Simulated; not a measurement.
The numbers below are computed, except where a source is named.
Hs+, configuration [Rn] 5f14 6d5 7s2. Level of theory: Dirac Kohn-Sham, PBEsol, spin-unpolarised, spherical densities, point nucleus; open shells are shared between the two j in proportion to 2j + 1; speed of light set to 171.295 atomic units (1.25 times the physical value, a model run) (a radial shooting solver on a logarithmic mesh with Libxc functionals).

Normalised radial functions P(r) = r R(r) (large component), r in bohr:

r,5f7/2,7s1/2
0.001635,0.0000,0.0402
0.002621,0.0000,0.0503
0.004168,0.0000,0.0568
0.006682,0.0001,0.0520
0.01071,0.0005,0.0248
0.01718,0.0026,-0.0293
0.02754,0.0130,-0.0818
0.04379,0.0549,-0.0555
0.07021,0.1916,0.0760
0.1126,0.4802,0.0883
0.1805,0.7003,-0.1366
0.2893,0.2233,-0.0103
0.4638,-0.8679,0.2133
0.7377,-1.2200,-0.2411
1.183,-0.6538,-0.1694
1.896,-0.1580,0.5358
3.04,-0.0149,0.6343
4.873,-0.0003,0.2247
7.75,0.0000,0.0229

5f7/2: eigenvalue -58.091 eV, 1 radial node at r = 0.321 bohr, <r> = 0.792 bohr, 90 % of the charge inside 1.21 bohr. 7s1/2: eigenvalue -13.640 eV, 6 radial nodes at r = 0.0136, 0.0547, 0.137, 0.293, 0.598, 1.33 bohr, <r> = 2.86 bohr, 90 % of the charge inside 4.12 bohr.

Time and hardware: the run behind this took 0.29 s of wall time on one thread (processor not recorded).
